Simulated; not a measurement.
`[CH3][Nb](=[O])([F])[F]` + H₂O → `[O]=[Nb]([OH])([F])[F]` + CH₄  (formal hydrolysis of the Nb–C bond)

Calculated with an electronic-structure code (gas phase, PBE0-D4/def2-TZVP geometries, no zero-point term in ΔE). CCSD(T)/CBS adds triple-zeta CCSD(T) − MP2 to the extrapolated MP2 energy (def2 sets, frozen cores). This one scheme is used for every species. Functionals use def2-TZVPP. Elements past krypton have def2 core potentials. For Nb outer-core shells are correlated without core-valence functions, which leaves a few kJ/mol of doubt a bond. One conformer a species, not always the lowest.

| level | ΔE (kJ/mol) |
| --- | --- |
| BHLYP-D4 | -159.2 |
| ωB97M-V | -155.5 |

**Question.** What does CCSD(T)/CBS give? (Estimate.)

**Answer.** The calculation gave: -147.5 kJ/mol. The listed levels differ from it by -11.7, -8.0 kJ/mol.

Largest T1 diagnostic among the species: 0.022, so the coupled-cluster value is less sure than usual.

In def2-TZVPP, CCSD(T) changes the Hartree–Fock value by +12.5 kJ/mol (the triples alone add −0.4 kJ/mol) and MP2 changes it by +9.7 kJ/mol. At CCSD(T), def2-SVP lies −25.6 kJ/mol from the extrapolated value and def2-TZVPP −4.0 kJ/mol. From r2SCAN to r2SCAN0 (25 % exact exchange), in def2-TZVPP and without D4, ΔE moves by +4.2 kJ/mol.

CCSD(T)/CBS has its own doubt, a few kJ/mol and more with outer-core shells, so smaller differences from it don't rank the levels.

Wall times of runs on species here (3 to 8 atoms): PBE0-D4/def2-TZVPP single point (4 runs), 0.2 to 10 s each; CCSD(T)/def2-SVP single point (4 runs), 0.15 to 27 s each; PBE0-D4/def2-TZVP relaxation (4 runs), 0.8 to 71 s each; CCSD(T)/def2-TZVPP single point (4 runs), 0.3 s to 4.6 min each. They ran on 2 to 4 threads of AMD EPYC or Arm Neoverse V2 (where recorded). Some hosts were shared, so the times are rough. The program was a development build.
